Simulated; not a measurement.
`[CH3][Hf]([OH])([OH])[OH]`. Total charge 0; spin multiplicity 1. Hf: def2 effective core potential.

```xyz
11

C    -0.3085    1.4626    0.8178
Hf    0.0957   -0.4537   -0.2536
O     1.8462   -0.2458   -1.0339
O    -1.3067   -0.6130   -1.5667
O     0.0262   -1.8232    1.1014
H    -0.2931    2.3162    0.1311
H    -1.2903    1.4502    1.3041
H     0.4402    1.6528    1.5948
H     2.5421   -0.2179   -1.6815
H    -2.0351   -0.9711   -2.0623
H     0.2832   -2.5572    1.6489
```

(1) What are the harmonic wavenumbers in cm⁻¹ at PBE0-D4/def2-TZVP (finite differences of forces, unscaled)? (An estimate is asked.)

(2) Is this a minimum?

(3) Give the ideal-gas thermochemistry at 298.15 K and 1 bar (rigid rotor, harmonic oscillator; point group C3, symmetry number 3).

Answers

(1) Computed: 93, 128, 145, 145, 149, 160, 160, 241, 242, 272, 272, 303, 493, 542, 542, 678, 678, 703, 1179, 1427, 1427, 3020, 3104, 3104, 4022, 4022, 4025.

(2) Yes, all 27 modes are real.

(3) Zero-point energy 187.1 kJ/mol; H(298) − E = 217.9 kJ/mol; entropy 411.3 J/(mol·K), of which translation 177.4, rotation 104.9, vibration 129.0; G(298) − E = 95.3 kJ/mol. Modes under 100 cm⁻¹ are hindered rotations or soft bends, so the harmonic entropy is rough.

Wall times of runs on this molecule (11 atoms): PBE0-D4/def2-TZVP relaxation, 37 s; PBE0-D4/def2-TZVP vibrational analysis, 2 min. They ran on 4 threads of Intel Xeon Platinum 8488C. The hosts were shared, so the times are rough. The program was a development build.
